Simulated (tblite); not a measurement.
Compound: C₅H₅F₄ (doublet state).
Z-matrix (Å and degrees, GFN2-xTB geometry), rows numbered from 1:
```
F 
C   1  1.3621
C   2  1.5397  1  115.59
C   3  1.4820  2   87.83  1  -126.75
C   4  1.4872  3   94.18  2     8.51
C   5  1.5319  2  114.78  1    11.34
F   6  1.3445  5  110.27  2   170.23
F   6  1.3340  5  113.27  2    50.99
F   6  1.3376  5  112.55  2   -71.09
H   2  1.0929  1  107.00  3   129.64
H   3  1.0958  2  111.89  1   -11.36
H   3  1.0921  2  116.58  1   113.50
H   4  1.0684  3  133.79  2  -178.25
H   5  1.0962  2  116.54  1  -113.16
```

Method: GFN2-xTB as coded in tblite; computed harmonic values from a numerical Hessian at the method's own geometry, unscaled. The method is semi-empirical: single wavenumbers can be off by several per cent or more. One conformer, not necessarily the lowest. Open shells enter through the occupations alone, without spin polarisation, and single modes of such species can be off by tens of per cent.

Harmonic wavenumbers (cm⁻¹): 60.2, 85.9, 125.7, 189.8, 266.1, 275.6, 363.5, 398.9, 443.1, 475.5, 545.1, 616.9, 730.1, 780.3, 913.8, 931.2, 980.9, 988.7, 1031.1, 1050.3, 1064.8, 1091.1, 1152.0, 1162.3, 1180.2, 1186.9, 1235.3, 1243.0, 1253.4, 1300.5, 1414.5, 2903.1, 2906.8, 2953.8, 2959.5, 3189.4.

A = 2594, B = 1480, C = 1193 MHz; mass 141.033 u (most abundant isotopes); point group C1, symmetry number 1; spin multiplicity 2.

Zero-point energy?

Half the sum of the wavenumbers: 19725 cm⁻¹ = 235.96 kJ/mol.

Entropy at 200 K, 1 bar (ideal gas, RRHO, classical rotation)?

Translation 162.28, rotation 114.86, vibration 60.87, spin (R ln 2) 5.76: S = 343.8 J/(mol K).

And Cp and H(200 K) − H(0)?

Cp = 103.33 J/(mol K), of which vibrations give 70.07 (their classical limit is 36 R = 299.3); H(200 K) − H(0) = 13.51 kJ/mol without the zero-point energy, 6.85 from vibrations.

Which modes carry the vibrational entropy at 200 K?

60.2 cm⁻¹: 15.34; 85.9 cm⁻¹: 12.45; 125.7 cm⁻¹: 9.43; 189.8 cm⁻¹: 6.34; 266.1 cm⁻¹: 4.08; 275.6 cm⁻¹: 3.86 J/(mol K); the other 30 give 9.37 together.

Blend soft modes into free rotors: weight 1/[1 + (100 cm⁻¹/ν̃)⁴] for the oscillator and the rest for a rotor with moment μB/(μ + B), μ = h/(8π²ν), B = 10⁻⁴⁴ kg m². What vibrational entropy results?

57.46 J/(mol K) in place of 60.87, which changes −T·S at 200 K by +0.68 kJ/mol.

Hindered rotation and anharmonicity are outside this model. Other conformers, if any are populated, would add a mixing term that is left out. The structure is chiral; the term R ln 2 for an equal mix with its mirror image is left out.

On Arm Neoverse V2, one thread, shared host, this took 0.3 s of wall time. The figure is for the frequency step alone.
